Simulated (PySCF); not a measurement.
These 3 structures share the formula C3H8OSiTe. The calculation used PBE0-D3(BJ)/def2-SVP geometry optimisation, gas phase, def2 core potentials past Kr in PySCF 2.14.0. Energies are electronic, without zero-point or thermal terms, for one conformer each. No frequencies were run at this level. Point groups hold within 0.08 Å.

Question: Rank from lowest to highest electronic energy at this level (kcal/mol).
A. `[SiH3:1][O:2][C@@H:3]1[CH2:4][CH2:5][Te:6]1` with Si1–O2–C3–C4 171°, O2–C3–C4–C5 -149°, C3–C4–C5–Te6 26°, C4–C5–Te6–C3 -18°, O2–C3–Te6–C5 137°
B. `[OH:1][Si@H:2]([TeH:3])[CH:4]1[CH2:5][CH2:6]1` with H–O1–Si2–Te3 72°, O1–Si2–Te3–H -169°, O1–Si2–C4–C5 147°
C. `[CH2:1]=[CH:2][Te:3][CH2:4][O:5][SiH3:6]` with C1–C2–Te3–C4 150°, C2–Te3–C4–O5 59°, Te3–C4–O5–Si6 -168°

Answer: B (0.0), A (30.0), C (49.2).

As drawn, the lowest has a three-membered ring, an O–H bond and an Si–C bond, which the highest lacks; the highest has a C=C bond outside aromatic rings, which the lowest lacks.

| SMILES | E (Eh) | E rel (kcal/mol) | dipole (D) | point group | A, B, C (MHz) |
| --- | --- | --- | --- | --- | --- |
| O[Si@H]([TeH])C1CC1 | -751.34658 | 0.0 | 2.42 | C1 | 2283, 960.7, 751.7 |
| [SiH3]O[C@@H]1CC[Te]1 | -751.29876 | 30.0 | 1.22 | C1 | 2781, 994.6, 757.9 |
| C=C[Te]CO[SiH3] | -751.26818 | 49.2 | 1.49 | C1 | 2798, 743.6, 605.7 |

Time and hardware: 3 timed runs behind this (PBE0-D3(BJ)/def2-SVP geometry optimisation; inputs of 14 atoms) took 96 s to 4.1 min of wall time each, on one thread of Arm Neoverse N1 or Arm Neoverse V1. The hosts were shared with other jobs.
